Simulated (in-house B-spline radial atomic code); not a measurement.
Orbital energies and mean radii along the 88-electron series, configuration 1s2 2s2 2p6 3s2 3p6 3d10 4s2 4p6 4d10 4f14 5s2 5p6 5d10 5f5/2(6) 5f7/2(2) 6s2. The effective charge is n√(-2ε), a non-relativistic measure. Computed with an all-electron radial atomic-structure program (B-spline basis): Dirac-Hartree-Fock, jj configuration that fills j = l - 1/2 first, finite nuclei.

For ions that NIST doesn't list, the configuration is carried over from the isoelectronic series.

```json
{"ion": "Lr15+", "Z": "103", "energy of 5d3/2 (Eh)": "-17.567", "mean radius of 5d3/2 (bohr)": "0.6671", "energy of 5s1/2 (Eh)": "-30.373", "mean radius of 5s1/2 (bohr)": "0.53619", "effective charge of 5d3/2": "29.637"}
{"ion": "Rf16+", "Z": "104", "energy of 5d3/2 (Eh)": "?", "mean radius of 5d3/2 (bohr)": "?", "energy of 5s1/2 (Eh)": "?", "mean radius of 5s1/2 (bohr)": "?", "effective charge of 5d3/2": "?"}
{"ion": "Db17+", "Z": "105", "energy of 5d3/2 (Eh)": "?", "mean radius of 5d3/2 (bohr)": "?", "energy of 5s1/2 (Eh)": "?", "mean radius of 5s1/2 (bohr)": "?", "effective charge of 5d3/2": "?"}
{"ion": "Sg18+", "Z": "106", "energy of 5d3/2 (Eh)": "-21.963", "mean radius of 5d3/2 (bohr)": "0.62511", "energy of 5s1/2 (Eh)": "-36.481", "mean radius of 5s1/2 (bohr)": "0.50555", "effective charge of 5d3/2": "33.138"}
{"ion": "Bh19+", "Z": "107", "energy of 5d3/2 (Eh)": "-23.522", "mean radius of 5d3/2 (bohr)": "0.61228", "energy of 5s1/2 (Eh)": "-38.657", "mean radius of 5s1/2 (bohr)": "0.49589", "effective charge of 5d3/2": "34.294"}
```

Problem. Fill in the row of Rf16+.

Solution. energy of 5d3/2 (Eh): -18.985; mean radius of 5d3/2 (bohr): 0.65247; energy of 5s1/2 (Eh): -32.339; mean radius of 5s1/2 (bohr): 0.52569; effective charge of 5d3/2: 30.81.

Problem. Fill in the row of Db17+.

Solution. energy of 5d3/2 (Eh): -20.45; mean radius of 5d3/2 (bohr): 0.63849; energy of 5s1/2 (Eh): -34.375; mean radius of 5s1/2 (bohr): 0.51548; effective charge of 5d3/2: 31.977.

Problem. How does the screening of 5d3/2 change?

Solution. Z less the effective charge goes from 73.36 at Z = 103 to 72.71 at Z = 107.

Timing: 5 timed runs behind this took 1 to 1.6 s of wall time each (median 1.5 s), on one thread (processor not recorded).
